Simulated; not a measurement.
Gas-phase electronic energies from the program, PBE0-D4/def2-TZVP geometries. CCSD(T)/CBS is the MP2 limit (def2-TZVPP, def2-QZVPP) plus CCSD(T) − MP2 in def2-TZVPP, frozen cores. This one scheme is used for every species. Functionals use def2-TZVPP. B3LYP here is the variant with VWN-RPA as its local correlation; programs differ in this. HSE06 is defined as in plane-wave codes. Each species was taken in one conformer, which may not be the lowest.

Consider the ligand exchange at the Si–N bond: `C[SiH2]N[SiH3]` + `OB(F)F` → `FB(F)O[SiH3]` + `C[SiH2]N`.

```
           level  ΔE (kJ/mol)  difference from CCSD(T)/CBS
          PBE-D4        -23.7                          6.2
       revPBE-D4        -21.2                          8.7
         BLYP-D4        -29.9                          0.0
       r2SCAN-D4        -29.9                          0.0
         PBE0-D4        -25.0                          4.9
        B3LYP-D4        -31.1                         -1.2
      r2SCANh-D4        -29.8                          0.1
          B2PLYP        -33.6                         -3.7
        PBE-QIDH        -27.9                          2.0
             PBE        -26.7                          3.2
           B3LYP        -35.8                         -5.9
         r2SCAN0        -30.8                         -0.9
           HSE06        -27.4                          2.5
    MP2/def2-SVP        -20.1                          9.8
CCSD(T)/def2-SVP        -20.2                          9.7
   HF/def2-TZVPP        -42.5                        -12.6
     CCSD(T)/CBS        -29.9                            0
```

Largest T1 diagnostic among the species: 0.012.

In def2-TZVPP, CCSD(T) changes the Hartree–Fock value by +13.7 kJ/mol (the triples alone add +2.0 kJ/mol) and MP2 changes it by +14.2 kJ/mol. Leaving LDA and LC-ωPBE aside and taking each functional with its dispersion term where it has one, the values spread over 12.5 kJ/mol, from B2PLYP to revPBE-D4. LDA lies +3.4 kJ/mol from PBE without D4. The D4 term adds +4.7 kJ/mol with B3LYP and +2.7 kJ/mol with PBE0; it sums over pairs of atoms, weighted by their polarisabilities, and B3LYP, whose exchange is more repulsive, gets the larger term.

CCSD(T)/CBS has its own doubt, a few kJ/mol and more with outer-core shells, so smaller differences from it don't rank the levels.

Wall times of runs on species here (5 to 13 atoms): LC-wPBE/def2-TZVPP single point, 0.85 s on 4 threads; PBE-D4/def2-TZVPP single point (4 runs), 0.8 to 2.6 s each on 2 to 4 threads; CCSD(T)/def2-SVP single point (4 runs), 0.7 to 2.7 s each on 2 to 4 threads; B3LYP-D4/def2-TZVPP single point (4 runs), 1.1 to 4.1 s each on 2 to 4 threads; PBE0-D4/def2-TZVP relaxation (4 runs), 7 to 98 s each on 2 to 4 threads; PBE0-D4/def2-TZVP vibrational analysis (4 runs), 20 s to 1.8 min each on 2 to 4 threads. They ran on Intel Xeon Platinum 8259CL or Intel Xeon Platinum 8488C (where recorded). Some hosts were shared with other jobs. The program was a development build.
